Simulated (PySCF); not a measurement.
Rn⁺: ionisation energy

Rn⁺ [Xe] 4f14 5d10 6s2 6p5 (2P) → Rn²⁺ [Xe] 4f14 5d10 6s2 6p4 (3P), as a difference of total energies. Computed with PySCF 2.14 in aug-cc-pwCVTZ-DK3, with scalar relativity by spin-free X2C-1e. Correlated levels: valence: [Xe] 4f14 5d10 frozen; valence and next inner shell: [Kr] 4d10 4f14 frozen. The calculations carry no spin-orbit coupling.

```json
{"method": "UHF", "ionisation energy (eV)": "18.837"}
{"method": "LDA", "ionisation energy (eV)": "20.177"}
{"method": "PBE", "ionisation energy (eV)": "19.824"}
{"method": "PBE0", "ionisation energy (eV)": "19.864"}
{"method": "r2SCAN", "ionisation energy (eV)": "19.810"}
{"method": "MP2 (valence)", "ionisation energy (eV)": "19.550"}
{"method": "SCS-MP2 (valence)", "ionisation energy (eV)": "19.560"}
{"method": "MP2 (valence and next inner shell)", "ionisation energy (eV)": "19.796"}
{"method": "SCS-MP2 (valence and next inner shell)", "ionisation energy (eV)": "19.727"}
```

**Question.** How much does correlation contribute at MP2 (valence and next inner shell)?

**Answer.** 19.796 − (18.837) = 0.959 eV, measured against UHF.

Spin-orbit coupling is strong in these open shells (close to jj coupling). The scalar numbers leave it out and a first-order estimate fails, so it can dominate the gap to the real levels.

Errors of the correlated levels include the incompleteness of this basis and the frozen core.

For comparison: 18.99 ± 0.06 eV (theoretical estimate listed by NIST; NIST Atomic Spectra Database, ionization energies).
